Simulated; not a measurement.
Problem. Species: Pu13+. Configuration: [Hg] 6p1 (the NIST ground configuration). All-electron calculation, Dirac Kohn-Sham, PBE, spin-unpolarised, spherical densities, finite nucleus; open shells fill j = l - 1/2 first; Fermi nuclear charge, rms radius 5.8948 fm. Program: a radial shooting solver on a logarithmic mesh with Libxc functionals. Some entries of the table are withheld. Estimate them.

orbital  occ.  eigenvalue (eV)  <r^2> (bohr^2)
1s1/2       2        -122092.9       0.0002466
2s1/2       2        -23172.27        0.003618
2p1/2       2        -22395.37        0.002477
2p3/2       4        -18134.75        0.003639
3s1/2       2        -6057.306         0.02341
3p1/2       2        -5697.569             (1)
3p3/2       4        -4710.233             (2)
3d3/2       4        -4134.795         0.02024
3d5/2       6        -3936.846         0.02185
4s1/2       2        -1726.267          0.1079
4p1/2       2        -1561.885          0.1072
4p3/2       4        -1301.158          0.1341
4d3/2       4        -1038.045          0.1326
4d5/2       6        -990.3456          0.1411
4f5/2       6        -644.5244          0.1325
4f7/2       8        -631.8187          0.1365
5s1/2       2              (3)          0.4500
5p1/2       2        -486.9582          0.4828
5p3/2       4        -421.5864          0.5952
5d3/2       4        -323.0687          0.7117
5d5/2       6        -312.7223          0.7521
6s1/2       2        -236.1866           1.681
6p1/2       1        -211.7277           1.882
5f5/2       0        -201.0966           1.115
5f7/2       0        -199.1763           1.140
6p3/2       0        -193.1738           2.233
7s1/2       0        -132.7669           4.793

Solution. 
(1) 3p1/2 <r^2> (bohr^2): 0.02096
(2) 3p3/2 <r^2> (bohr^2): 0.02705
(3) 5s1/2 eigenvalue (eV): -552.6743

Cost: the calculation behind this needed 0.17 s on one thread (processor not recorded).
